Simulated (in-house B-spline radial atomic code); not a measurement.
Orbital energies and mean radii along the 5-electron series, configuration [He] 2s2 2p1. The effective charge is n√(-2ε), a non-relativistic measure. Computed with an all-electron radial atomic-structure program (B-spline basis): non-relativistic Hartree-Fock, average of the configuration, point nuclei.

For ions that NIST doesn't list, the configuration is carried over from the isoelectronic series.

This level leaves out relativity, spin-orbit splitting included, which matters for heavy ions.

```json
{"ion": "Rg106+", "Z": "111", "energy of 1s (Eh)": "-6022.29", "mean radius of 1s (bohr)": "0.013568", "energy of 2s (Eh)": "-1463.68", "mean radius of 2s (bohr)": "0.054951", "energy of 2p (Eh)": "-1456.31", "mean radius of 2p (bohr)": "0.046003", "effective charge of 1s": "109.75"}
{"ion": "Cn107+", "Z": "112", "energy of 1s (Eh)": "-6132.53", "mean radius of 1s (bohr)": "0.013447", "energy of 2s (Eh)": "-1490.86", "mean radius of 2s (bohr)": "0.054452", "energy of 2p (Eh)": "-1483.42", "mean radius of 2p (bohr)": "0.045583", "effective charge of 1s": "110.75"}
{"ion": "Fl109+", "Z": "114", "energy of 1s (Eh)": "-6356.02", "mean radius of 1s (bohr)": "0.01321", "energy of 2s (Eh)": "-1545.97", "mean radius of 2s (bohr)": "0.053482", "energy of 2p (Eh)": "-1538.4", "mean radius of 2p (bohr)": "0.044767", "effective charge of 1s": "112.75"}
{"ion": "Mc110+", "Z": "115", "energy of 1s (Eh)": "-6469.26", "mean radius of 1s (bohr)": "0.013094", "energy of 2s (Eh)": "-1573.9", "mean radius of 2s (bohr)": "0.053009", "energy of 2p (Eh)": "-1566.26", "mean radius of 2p (bohr)": "0.04437", "effective charge of 1s": "113.75"}
{"ion": "Lv111+", "Z": "116", "energy of 1s (Eh)": "-6583.51", "mean radius of 1s (bohr)": "0.012981", "energy of 2s (Eh)": "-1602.08", "mean radius of 2s (bohr)": "0.052545", "energy of 2p (Eh)": "-1594.37", "mean radius of 2p (bohr)": "0.043979", "effective charge of 1s": "114.75"}
{"ion": "Ts112+", "Z": "117", "energy of 1s (Eh)": "-6698.75", "mean radius of 1s (bohr)": "0.01287", "energy of 2s (Eh)": "-1630.51", "mean radius of 2s (bohr)": "0.052089", "energy of 2p (Eh)": "-1622.73", "mean radius of 2p (bohr)": "0.043596", "effective charge of 1s": "115.75"}
{"ion": "Og113+", "Z": "118", "energy of 1s (Eh)": "-6814.99", "mean radius of 1s (bohr)": "0.01276", "energy of 2s (Eh)": "-1659.19", "mean radius of 2s (bohr)": "0.05164", "energy of 2p (Eh)": "-1651.34", "mean radius of 2p (bohr)": "0.043219", "effective charge of 1s": "116.75"}
```

(1) How does the screening of 1s change?

Results:

(1) Z less the effective charge goes from 1.25 at Z = 111 to 1.25 at Z = 118.

Run times: 7 timed runs behind this needed 0.02 to 0.07 s of wall time each (median 0.03 s), on one thread (processor not recorded).
